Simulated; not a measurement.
Kinetic energies: the exact non-interacting value of the Kohn-Sham orbitals and orbital-free approximations, as 100 (|E| - |E exact|)/|E exact|, negative where the magnitude is too small. Species: Ag [Kr] 4d10 5s1; Ne3+ [He] 2s2 2p3; Cd [Kr] 4d10 5s2; Ra [Rn] 7s2. Method: non-relativistic Kohn-Sham, exchange-only LDA, spin-polarised, spherical densities, point nucleus; computed with a radial shooting solver on a logarithmic mesh with Libxc functionals. Every spin shell is full or empty, so the densities are truly spherical. Functionals are evaluated on that one density, not self-consistently.

functional            Ag     Ne3+       Cd       Ra
exact (hartree)  5190.58  123.043  5457.82  23079.5
Thomas-Fermi       -5.39    -8.64    -5.35    -4.46
von Weizsacker    -57.63   -24.53   -57.93   -65.74
TF + vW           +36.98   +66.83   +36.72   +29.80
TF + vW/9          -0.68    -0.26    -0.68    -0.66
TF + vW/5          +3.08    +6.45    +3.06    +2.39
LC94               +0.07    +0.10    +0.07    +0.04
APBEK              +0.12    +0.18    +0.13    +0.06
revAPBEK           +0.31    +0.75    +0.31    +0.19
Perdew 92          -0.67    -0.24    -0.67    -0.65
Thakkar            -0.55    +0.10    -0.56    -0.79
Pearson            -0.94    -2.78    -0.93    -0.80
LKT               +19.61   +41.23   +19.46   +15.35
PG1               +15.42   +34.68   +15.29   +11.95
DePristo-Kress     -0.09    -0.52    -0.09    -0.19
Ernzerhof          -0.40    +1.07    -0.40    -0.46

Time and hardware: 4 timed runs behind this needed 0.12 to 0.41 s of wall time each, on one thread (processor not recorded).
